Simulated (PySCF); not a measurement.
NICS in rings of unrelated molecules.

Definitions: NICS(0) = −σiso at the ring centroid; NICS(1) = −σiso and NICS(1)zz = −σzz at ±1 Å along the ring normal z. Level: GIAO PBE0/pcSseg-1 (PySCF, non-relativistic, gas phase) on the PBE0-D3(BJ)/def2-SVP geometries, one conformer each. Spin–orbit coupling is left out although an atom past zinc is present. Atom numbers follow the mapped SMILES.

Question: Order these rings by mean NICS(1)zz, lowest (most negative) first (ppm).
A. ring C3–C5–S6–C8–C9 in `[CH:1]#[C:2][C@@:3]1([CH3:4])[CH2:5][S@@:6](=[O:7])[CH2:8][C@H:9]1[F:10]`
B. ring C2–C3–C4–C5–C6 in `[S:1]=[C:2]1[CH2:3][CH2:4][CH2:5][CH2:6]1`
C. ring C8–C9–C10–C11–C12–C13 in `[CH3:1][C@H:2]([OH:3])[CH2:4][P@:5]([CH3:6])(=[S:7])[c:8]1[cH:9][cH:10][cH:11][cH:12][cH:13]1`
D. ring C4–C5–C6–C7–C8–C9 in `[O:1]=[C:2]([Br:3])[c:4]1[cH:5][cH:6][cH:7][cH:8][c:9]1[Br:10]`
E. ring C2–C3–O4–C5–C6–Si7 in `[Cl:1][C@H:2]1[CH2:3][O:4][CH2:5][CH2:6][SiH2:7]1`
F. ring C4–C5–C6–C7–C8–C9 in `[BH3-:1][P@@+:2]([CH3:3])([c:4]1[cH:5][cH:6][cH:7][cH:8][c:9]1[CH3:10])[C:11]([CH3:12])([CH3:13])[CH3:14]`

Answer: C (-28.4), F (-26.9), D (-25.2), A (-4.8), B (-2.9), E (2.8).

```
                            SMILES                                                    ring  NICS(0)  NICS(1)  NICS(1)zz  HOMA  rms pucker (Å)  ring atoms with four or more neighbours
     C[C@H](O)C[P@](C)(=S)c1ccccc1        6-membered carbocycle; formal bonds all aromatic     -8.6    -11.4      -28.4  0.99            0.00                                        0
[BH3-][P@@+](C)(c1ccccc1C)C(C)(C)C        6-membered carbocycle; formal bonds all aromatic     -8.2    -11.0      -26.9  0.95            0.00                                        0
                 O=C(Br)c1ccccc1Br        6-membered carbocycle; formal bonds all aromatic     -8.5    -10.8      -25.2  0.95            0.00                                        0
    C#C[C@@]1(C)C[S@@](=O)C[C@H]1F         5-membered ring with S; formal bonds all single     -5.4     -4.0       -4.8     –            0.21                                        4
                         S=C1CCCC1          5-membered carbocycle; formal bonds all single      1.8     -2.7       -2.9     –            0.17                                        4
               Cl[C@H]1COCC[SiH2]1  6-membered ring with O and Si; formal bonds all single     -2.8     -2.3        2.8     –            0.24                                        5
```

NICS(0) gives another order. The isotropic NICS(1) gives the same order. HOMA uses Krygowski's 1993 parameters; it is left out where a ring has a four-coordinate atom, a triple bond, no multiple bond or a kind of bond without parameters. NICS(1) and NICS(1)zz are means over the two faces.

Run times: 6 timed runs behind this (PBE0/pcSseg-1 NMR shielding; inputs of 14 to 36 atoms) needed 13 s to 3.4 min of wall time each (median 68 s), on one thread of various AMD EPYC, Arm Neoverse and Intel Xeon processors (where recorded). Some hosts were shared with other jobs, which can slow a run.
